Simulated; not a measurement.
Starting geometry of a relaxation: C3H11Si2, drawn as [CH2][C@H](C)[SiH2][SiH3].

```xyz
16

Si     2.3625     0.7393    -0.0535
C     -1.8535    -1.4283     0.1608
C     -1.3603     1.0149     0.4153
C     -0.7782    -0.3962     0.4861
Si     0.6766    -0.5804    -0.6929
H      3.5058     0.5439    -0.9571
H      1.9309     2.1439    -0.1040
H      2.7543     0.3946     1.3210
H     -2.2282    -1.3076    -0.8787
H     -1.4668    -2.4597     0.3056
H     -2.2192     1.1064     1.1141
H     -1.7104     1.2462    -0.6140
H     -0.5949     1.7625     0.7126
H     -0.4122    -0.5811     1.5186
H      0.2566    -0.2216    -2.0555
H      1.1371    -1.9766    -0.6785
```
Charge 0, spin multiplicity 2.

Task: What does the optimisation end at, by PBE-D3(BJ)/def2-TZVP, unrestricted?

Result: After 12 energy evaluations the energy has fallen by 10.4 kcal/mol and the intended bonds are there. The end point (C1): minimum.

Final geometry:
Distances (Å): Si1–Si5 2.357, Si1–H6 1.498, Si1–H7 1.498, Si1–H8 1.499, C2–C4 1.470, C2–H9 1.091, C2–H10 1.089, C3–C4 1.534, C3–H11 1.101, C3–H12 1.101, C3–H13 1.099, C4–Si5 1.934, C4–H14 1.104, Si5–H15 1.499, Si5–H16 1.498; angles (°): Si5–Si1–H6 111.9, Si5–Si1–H7 110.7, Si5–Si1–H8 109.9, H6–Si1–H7 108.2, H6–Si1–H8 108.2, H7–Si1–H8 107.9, C4–C2–H9 120.1, C4–C2–H10 121.1, H9–C2–H10 117.9, C4–C3–H11 110.5, C4–C3–H12 110.9, C4–C3–H13 111.8, H11–C3–H12 107.6, H11–C3–H13 108.2, H12–C3–H13 107.7, C2–C4–C3 114.6, C2–C4–Si5 104.5, C2–C4–H14 110.9, C3–C4–Si5 110.8, C3–C4–H14 110.5, Si5–C4–H14 104.9, Si1–Si5–C4 112.8, Si1–Si5–H15 109.4, Si1–Si5–H16 108.9, C4–Si5–H15 108.1, C4–Si5–H16 109.1, H15–Si5–H16 108.4.

Another start of this set ends 30.1 kcal/mol lower at this level (C[SiH]C[SiH2]C; C1). At the end point <S²> = 0.75. Bonds are judged by distance (1.2 times the sum of covalent radii, 1.32 for bridging hydrogen, 1.5 where pieces are held stiffly; atoms across a flat four-ring of two O, N, S or halogen bridges, and doubly bridged s-block atoms, are not joined).
